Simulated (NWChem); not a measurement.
```
                    SMILES    formula  geometry optimised at
-  -----------------------  ---------  ---------------------
A  [NH]=[W](=[O])([OH])[F]    WNH2O2F    PBE-D3(BJ)/def2-SVP
B                  ClC1CC1     C3H5Cl          PBE0/def2-SVP
C          F[Si@@H]1COC=N1  C2H4FNOSi          PBE0/def2-SVP
D  [F][Ta]([F])([OH])=[NH]   TaNH2OF2          PBE0/def2-SVP
```

Question: Rank by dipole moment, lowest first, as NWChem gives it at BP86/def2-SVP; def2 core potentials past Kr. Flexible species stand in one conformer each, which need not be the lowest.

Answer: B (1.67 D), C (2.29 D), D (2.56 D), A (3.14 D)
